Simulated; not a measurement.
Program: an electronic-structure code.

The input (input.yaml):

```yaml
crystal:
  periodic: [false, false, false]
  atoms:
    - { symbol: "N", position_ang: [-0.485444, 2.00641, 1.126426] }
    - { symbol: C, position_ang: [-1.361079, 1.010254, 0.596342] }
    - { symbol: Se, position_ang: [-1.125356, -0.715398, 1.547842] }
    - { symbol: Si, position_ang: [-0.21257, -1.860982, -0.199521] }
    - { symbol: Si, position_ang: [1.721471, -0.730038, -0.893776] }
    - { symbol: H, position_ang: [0.484053, 1.833619, 0.87084] }
    - { symbol: H, position_ang: [-0.743974, 2.935102, 0.79903] }
    - { symbol: H, position_ang: [-2.406193, 1.299191, 0.780192] }
    - { symbol: H, position_ang: [-1.27132, 0.785934, -0.485858] }
    - { symbol: H, position_ang: [-1.170063, -2.009941, -1.342415] }
    - { symbol: H, position_ang: [0.125967, -3.219768, 0.322103] }
    - { symbol: H, position_ang: [1.382252, 0.71441, -1.113622] }
    - { symbol: H, position_ang: [2.752752, -0.805375, 0.186269] }
    - { symbol: H, position_ang: [2.296503, -1.272617, -2.165051] }
basis:
  gaussian: { orbitals: def2-SVP }
hamiltonian:
  xc: pbe0
  dispersion: d4
neb:
  order_check: false
  images: 5
  f_tol: 0.05
  max_iterations: 8
  initial_path: idpp
  final_atoms:
    - { symbol: "N", position_ang: [-0.77697832, 1.20115027, -0.40825567] }
    - { symbol: C, position_ang: [-1.09390884, 1.08784716, 0.98891756] }
    - { symbol: Se, position_ang: [-1.54271659, -0.78269083, 1.43939179] }
    - { symbol: Si, position_ang: [-0.22059965, -1.66626709, -0.21424392] }
    - { symbol: Si, position_ang: [1.81741729, -0.52703476, -0.40442378] }
    - { symbol: H, position_ang: [-1.60394259, 1.11188148, -0.99482772] }
    - { symbol: H, position_ang: [-0.31608817, 2.08245882, -0.62576023] }
    - { symbol: H, position_ang: [-0.21233764, 1.37064294, 1.58143525] }
    - { symbol: H, position_ang: [-1.95280854, 1.68673791, 1.34104237] }
    - { symbol: H, position_ang: [-0.91395427, -1.68671136, -1.54113813] }
    - { symbol: H, position_ang: [-0.05037565, -3.09300086, 0.20897006] }
    - { symbol: H, position_ang: [1.94971396, 0.51362096, 0.6625011] }
    - { symbol: H, position_ang: [2.9841927, -1.45761955, -0.26101304] }
```

Command:

```bash
$ dft run input.yaml --threads 2 --pin off --max-ram 3072MiB --backend cpu --events-out ev --progress --plain --runs-dir out
```

Question: Does this input run?

Answer: The input was rejected before any iteration.

```
Error: invalid value for `neb.final_atoms`: lists 13 atoms but crystal.atoms has 14 — the final endpoint must contain the same atoms in the same order
```

The PBE0-D4/def2-SVP path search behind this (14 atoms in its input) lasted 0.04 s of wall time on 2 threads of Arm Neoverse N1. The host was shared with other jobs. The program was a development build.
